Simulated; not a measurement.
Ionisation ladder of tantalum, from Ta LXVII to Ta LXXIII. Each ion is in the ground configuration listed by NIST, and IE = E(next ion) - E(this ion), with E = 0 for the bare nucleus. Method: non-relativistic Kohn-Sham, LDA (Slater exchange, Perdew-Wang correlation), spin-unpolarised, spherical densities, point nucleus; relativity is left out, which matters for an element this heavy; computed with a radial shooting solver on a logarithmic mesh with Libxc functionals.

\begin{tabular}{lrrrrrrrrr}
species & configuration & E (hartree) & IE, Delta-SCF (eV) & -e(HOMO) (eV) & HOMO & <r> HOMO (bohr) & IE, NIST (eV) & kind & error (eV) \\ \hline
Ta LXVII & [He] 2s2 2p3 & -8336.3091 & 15963.3 & 15800.9 & 2p & 0.0716 & 16150 & theory & -186.7 \\
Ta LXVIII & [He] 2s2 2p2 & -7749.6687 & 16288.1 & 16125.8 & 2p & 0.0712 & 17840 & theory & -1551.9 \\
Ta LXIX & [He] 2s2 2p1 & -7151.0921 & 16611.6 & 16450.3 & 2p & 0.0708 & 18250 & theory & -1638.4 \\
Ta LXX & [He] 2s2 & -6540.6255 & 17063.2 & 16931.5 & 2s & 0.0839 & 18760 & theory & -1696.8 \\
Ta LXXI & [He] 2s1 & -5913.5636 & 17312.2 & 17193.0 & 2s & 0.0837 & 19088.5 & theory & -1776.3 \\
Ta LXXII & [He] & -5277.3525 & 71293 & 70744 & 1s & 0.0207 & 76852.0 & theory & -5558.8 \\
Ta LXXIII & 1s1 & -2657.3769 & 72311 & 71832 & 1s & 0.0206 & 78394.6 & theory & -6083.7 \\
\end{tabular}

Reference values: NIST Atomic Spectra Database (exp. = measured, semi-emp. = semi-empirical, theory = theoretical value adopted there). The ionisation energy per charge of the ion left behind rises most, in proportion, at Ta LXXII ([He]), from 243.83 to 990.18 eV. Relativity is left out here, which matters for elements this heavy. Spin polarisation and multiplet splitting are left out, so open shells lie too high by an amount that depends on their filling.

Beside tabulated values, note that spin-unpolarised runs miss the spin-polarisation part of the exchange energy of open shells.

Run times: 7 timed runs behind this took 0.01 to 0.03 s of wall time each (median 0.02 s), on one thread (processor not recorded).
